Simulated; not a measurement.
All-electron atom: the polonium ion Po+ in [Hg] 6p3. Calculated with a radial shooting solver on a logarithmic mesh with Libxc functionals: scalar-relativistic Kohn-Sham, Slater X-alpha with alpha = 0.616, spin-polarised, spherical densities, point nucleus; open shells are filled with parallel spins first (spin-orbit coupling, left out, can overturn this in heavy ions).

X-ray form factor f0, the Fourier transform of the density (f0(0) = 83):

| sin(theta)/lambda (1/angstrom) | f0 (electrons) |
|---|---|
| 0.05 | 81.865 |
| 0.1 | 78.890 |
| 0.15 | 74.968 |
| 0.2 | 70.827 |
| 0.25 | 66.814 |
| 0.3 | 63.030 |
| 0.4 | 56.177 |
| 0.5 | 50.260 |
| 0.6 | 45.237 |
| 0.8 | 37.325 |
| 1 | 31.236 |
| 1.25 | 25.222 |
| 1.5 | 20.757 |
| 2 | 15.626 |

The calculation behind this took 0.34 s of wall time on one thread (processor not recorded).
